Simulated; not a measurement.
Reactions of C$_{2}$H$_{3}$Cl$_{2}$FSi$_{2}$ (`F[SiH](Cl)C#C[SiH2]Cl`).

Program: an electronic-structure code. Geometries: PBE0-D4/def2-TZVP. ΔE: electronic, gas phase. CCSD(T)/CBS is the MP2 limit (def2-TZVPP, def2-QZVPP) plus CCSD(T) − MP2 in def2-TZVPP, frozen cores. This one scheme is used for every species. DFT in def2-TZVPP. B3LYP here is the variant with VWN-RPA as its local correlation; programs differ in this. Elements past krypton have def2 core potentials. For Sn outer-core shells are correlated without core-valence functions, which leaves a few kJ/mol of doubt a bond. One conformer a species, not always the lowest.

```tsv
reaction	PBE-D4 (kJ/mol)	PBE0-D4 (kJ/mol)	B3LYP-D4 (kJ/mol)
`F[SiH](Cl)C#C[SiH2]Cl` + `CCC` → `CCC[SiH2]Cl` + `C#C[SiH](F)Cl`	34	33	37
`F[SiH](Cl)C#C[SiH2]Cl` + `N[SiH2]F` → `F[SiH2]N[SiH2]Cl` + `C#C[SiH](F)Cl`	-25	-29	-31
`F[SiH](Cl)C#C[SiH2]Cl` + `F[SiH3]` → `F[SiH2]C#C[SiH2]Cl` + `F[SiH2]Cl`	-1	-2	-1
`F[SiH](Cl)C#C[SiH2]Cl` + `[OH][SnH3]` → `Cl[SiH2][O][SnH3]` + `C#C[SiH](F)Cl`	-82	-89	-96
`F[SiH](Cl)C#C[SiH2]Cl` + `CN[SiH2]Cl` → `CN([SiH2]Cl)[SiH2]Cl` + `C#C[SiH](F)Cl`	-25	-28	-31
```

**Question.** Give the CCSD(T)/CBS values in the same order. (An estimate is asked.)

**Answer.** Computed: 33, -33, -2, -99, -34 kJ/mol.

Largest T1 diagnostic: 0.014, for `[OH][SnH3]`.

Wall-clock times of runs on species here: PBE0-D4/def2-TZVP vibrational analysis (10 runs), 7.5 s to 4 min each. They ran on 2 to 4 threads of various AMD EPYC, Arm Neoverse and Intel Xeon processors (where recorded), plus one NVIDIA H100 GPU for one of the runs. Some shared hosts and GPUs; development build.
